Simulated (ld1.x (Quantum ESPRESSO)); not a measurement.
**radon (Rn): PAW pseudisation with LDA (PZ), fully relativistic reference atom.**

ld1.x (Quantum ESPRESSO) 7.5 input, shortened:

```
&input
   title='Rn', zed=86., rel=2, dft='PZ', iswitch=3,
   config='[Rn] 6d-2', rel_dist='average'
 /
 &inputp
   pseudotype=3, lpaw=.true., tm=.true., lloc=-1, rcloc=1.25,
   nlcc=.false.,
   which_augfun='BESSEL', rmatch_augfun=1.15
 /
6
6S  1  0   2.00   0.00  1.15  1.40  0.0
6S  1  0   0.00  -1.00  1.15  1.40  0.0
6P  2  1   6.00   0.00  1.40  1.80  0.0
6P  2  1   0.00  -0.10  1.40  1.80  0.0
6D  3  2  -2.00  -0.15  1.05  1.35  0.0
6D  3  2  -2.00   1.90  1.05  1.35  0.0
 &test
   configts(1)='6s2 6p6'
 /
```

Open shells are filled in proportion to 2j + 1 (rel_dist='average').

Task: Is a potential produced?

Result: No. ld1.x (Quantum ESPRESSO) 7.5 stopped with "new_paw_hamiltonian: negative rho": the spherical valence density built from the smooth waves and the augmentation charge turned negative at some radius.

The calculation behind this lasted 0.31 s of wall time on one thread (processor not recorded).
